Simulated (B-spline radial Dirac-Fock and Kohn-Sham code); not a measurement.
## Binding energies of Lr at several levels of theory

System: the Lr atom, configuration 1s2 2s2 2p6 3s2 3p6 3d10 4s2 4p6 4d10 4f14 5s2 5p6 5d10 5f14 6s2 6p6 6d1 7s1 7p1 (not the ground configuration).

The density-functional columns are spherical, spin-unpolarised Dirac-Kohn-Sham results without Breit or QED terms: −ε is minus the orbital energy of the initial state and ΔSCF the difference of two total energies. The reference in the last column comes from Dirac-Fock (average of configuration) total-energy differences with a finite nucleus, the Breit interaction including its frequency dependence, and self-energy and vacuum-polarisation corrections. All numbers are from a radial B-spline solver, in eV; a selection of levels is shown. For the 1s level of heavy atoms much of the gap between ΔSCF and the reference is the Breit and QED part, -1104.4 eV here; for other levels the error of the functional can be larger.

| level | LDA −ε | LDA ΔSCF | Dirac-Fock |
| --- | --- | --- | --- |
| K (1s) | 153144.3 | 154081.4 | 152963.1 |
| L1 (2s) | 29920.5 | 30101.6 | 30098.0 |
| L2 (2p1/2) | 29031.8 | 29275.9 | 29108.8 |
| L3 (2p3/2) | 22208.9 | 22380.5 | 22363.8 |
| M1 (3s) | 7814.0 | 7866.2 | 7940.6 |
| M2 (3p1/2) | 7392.3 | 7450.0 | 7487.5 |
| M3 (3p3/2) | 5774.8 | 5820.8 | 5876.3 |
| M4 (3d3/2) | 5109.1 | 5166.0 | 5184.3 |
| M5 (3d5/2) | 4805.7 | 4859.0 | 4885.4 |
| N1 (4s) | 2115.5 | 2136.4 | 2191.1 |
| N2 (4p1/2) | 1916.0 | 1937.3 | 1978.7 |
| N3 (4p3/2) | 1470.9 | 1489.0 | 1532.0 |
| N4 (4d3/2) | 1156.1 | 1174.6 | 1201.1 |
| N5 (4d5/2) | 1078.5 | 1096.3 | 1123.2 |
| N6 (4f5/2) | 663.2 | 682.6 | 686.1 |
| N7 (4f7/2) | 641.3 | 660.3 | 664.7 |
| O1 (5s) | 496.3 | 505.9 | 525.8 |
| O2 (5p1/2) | 411.8 | 421.3 | 435.3 |
| O3 (5p3/2) | 292.8 | 301.3 | 319.0 |
| O4 (5d3/2) | 169.3 | 177.2 | 185.6 |
| O5 (5d5/2) | 151.8 | 159.6 | 168.3 |
| O6 (5f5/2) | 14.76 | 21.29 | 18.25 |
| O7 (5f7/2) | 12.10 | 18.51 | 15.68 |
| P2 (6p1/2) | 46.22 | 51.81 | 51.16 |
| P3 (6p3/2) | 27.77 | 32.69 | 31.84 |
| P4,5 (6d) | 2.81 | 6.11 | 4.89 |
| Q1 (7s) | 6.46 | 9.30 | 7.97 |
| Q2,3 (7p) | 2.06 | 3.99 | 3.36 |

Values without a named source are computed, but for edge energies of neutral atoms, which are taken from tables.
